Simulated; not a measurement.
The numbers below are computed, except where a source is named.
Question: The mean radii <r> (bohr) of the occupied orbitals of an atom or ion are listed with their occupations. Code: a radial shooting solver on a logarithmic mesh with Libxc functionals. Model: scalar-relativistic Kohn-Sham, r2SCAN, spin-polarised, spherical densities, finite nucleus; meta-GGA in the generalised Kohn-Sham scheme; Fermi nuclear charge, rms radius of each element as measured or else 0.836 A^(1/3) + 0.57 fm.

orbital  occ.      <r>
1s up       1  0.01554
1s down     1  0.01554
2s up       1  0.06511
2s down     1  0.06504
2p up       3  0.05937
2p down     3  0.05929
3s up       1   0.1624
3s down     1   0.1627
3p up       3   0.1629
3p down     3   0.1633
3d up       5   0.1459
3d down     1   0.1463

Name the element and its charge. Open shells, if any, are filled with parallel spins first.

Answer: Z = 84, polonium, charge +60: Po60+ in [Ar] 3d6. The 1s radius gives Z: for a bare nucleus <r> = (2 gamma + 1)/(2Z) with gamma = sqrt(1 - (Z/c)^2), 0.01536 bohr for Z = 84, and screening makes it slightly larger (0.01554 here). The occupations add up to 24, and the charge is Z minus that.

The run behind this needed 0.12 s (wall time) on one thread (processor not recorded).
